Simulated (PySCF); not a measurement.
Computed structure and properties of RaF2(MeCN)

System: RaF2(MeCN) (singlet); start: displaced along the imaginary mode (C1). Method: PySCF 2.14.0, RKS PBE0, Ra CRENBL with ECP78, F def2-SVP, N def2-SVP, C def2-SVP, H def2-SVP; non-relativistic Hamiltonian with scalar-relativistic core potentials where named; density fitting; no spin-orbit coupling.

Input of the relaxation:

```python
mol = gto.M(atom='''
Ra     0.25994     0.43749    -0.21181
F      2.19536     0.03320     1.01278
F     -1.19024     1.71411     1.06741
N     -1.20429    -2.16045    -0.17886
C     -1.81150    -3.08958     0.15091
C     -2.57276    -4.24987     0.57947
H     -2.83484    -4.87006    -0.29491
H     -1.97014    -4.84993     1.28757
H     -3.50329    -3.92596     1.08453''',
    basis={'Ra': 'CRENBL', 'F': 'def2-SVP', 'N': 'def2-SVP', 'C': 'def2-SVP', 'H': 'def2-SVP'},
    ecp={'Ra': 'CRENBL'},
    charge=0, spin=0)
mf = dft.RKS(mol, xc='PBE0')
mf.grids.atom_grid = (50, 194)
mf = mf.density_fit()  # fitting sets: Ra AutoAux, F def2-universal-JKFIT, N def2-universal-JKFIT, C def2-universal-JKFIT, H def2-universal-JKFIT
mf.conv_tol = 1e-08; mf.max_cycle = 55
mf.kernel(dm0)  # dm0: converged density of the start geometry
# quasi-Newton relaxation in Cartesian coordinates to a largest gradient under 0.00045 Eh/bohr, steps kept in the point group
```

Run from Python with OMP_NUM_THREADS=2; the lines above give its settings. Where DIIS fails, smearing, a level shift and second-order steps follow.
It took 25 s on 2 threads of Intel(R) Xeon(R) 6975P-C (Granite Rapids) (shared host), from the converged density of the start.

Course of the relaxation:

| step | energy above end (eV) | largest force component within the symmetry (eV/Å) |
| --- | --- | --- |
| 0 | 0.0064 | 0.271 |
| 1 | 0.0021 | 0.277 |
| 2 | 0.0010 | 0.162 |
| 3 | 0.0004 | 0.049 |
| 4 | 0.0002 | 0.021 |
| 5 | 0.0001 | 0.025 |
| 6 | 0.0000 | 0.013 |

Relaxed geometry (C1):

```xyz
9

Ra    0.2447    0.4509   -0.2238
F     2.1561   -0.0244    0.9890
F    -1.1698    1.7223    1.0968
N    -1.2160   -2.1492   -0.1776
C    -1.8125   -3.0797    0.1586
C    -2.5631   -4.2449    0.5810
H    -2.7795   -4.8871   -0.2847
H    -1.9808   -4.8182    1.3164
H    -3.5108   -3.9308    1.0414
```

```tsv
contact	Å
Ra1–F2 (F)	2.313
Ra1–F3 (F)	2.315
Ra1–N4 (MeCN)	2.983
```

On the finer grid (75, 302):

The HOMO is -6.82 eV, the LUMO is -0.83 eV and the dipole about the centre of mass is 10.26 D. The set of Mulliken populations of Ra1 outside the core potential is s 2.09, p 6.14, d 0.68 and the D3(BJ) dispersion energy (not in the energies) is -0.126 eV.

| atom | Mulliken (e) | Löwdin (e) | spin (e) |
| --- | --- | --- | --- |
| Ra1 | 1.09 | 0.83 | 0.00 |
| F2 | -0.59 | -0.51 | 0.00 |
| F3 | -0.59 | -0.51 | 0.00 |
| N4 | -0.12 | -0.06 | 0.00 |
| C5 | -0.14 | 0.07 | 0.00 |
| C6 | 0.00 | -0.07 | 0.00 |
| H7 | 0.11 | 0.08 | 0.00 |
| H8 | 0.12 | 0.08 | 0.00 |
| H9 | 0.12 | 0.08 | 0.00 |

On the grid (50, 194), as all that follows. Harmonic modes: a minimum within the noise of the softest modes; lowest 42 cm⁻¹ (negative: unstable), highest 3186 cm⁻¹, zero-point energy 1.326 eV.

Taking off one F (charge -1, singlet; the rest: singlet) in vacuum, both parts rigid, costs 8.33 eV; the small basis without counterpoise inflates it. Most of it is the attraction of opposite charges; other ways to part are cheaper, and one spin state was tried for the rest.

Rigid scan of F along the line from its metal:

distance to F2 (Å), energy (eV) and a bar:
```
     2.01      0.855 ########
     2.11      0.334 ###
     2.21      0.071 #
     2.31      0.000 
     2.41      0.054 #
     2.51      0.193 ##
     2.71      0.604 ######
     3.01      1.321 #############
     3.41      2.206 ######################
     3.91      3.076 ##############################
```

Taking off one MeCN (charge 0, singlet; the rest: singlet) in vacuum, both parts rigid, costs 0.67 eV; the small basis without counterpoise inflates it.

Rigid scan of MeCN along the line from its metal:

```tsv
distance to N4 (Å)	energy (eV)
2.68	0.138
2.78	0.053
2.88	0.011
2.98	0.000
3.08	0.009
3.18	0.030
3.38	0.091
3.68	0.192
4.08	0.308
4.58	0.413
```

One start shape was tried, so this needn't be the lowest isomer.
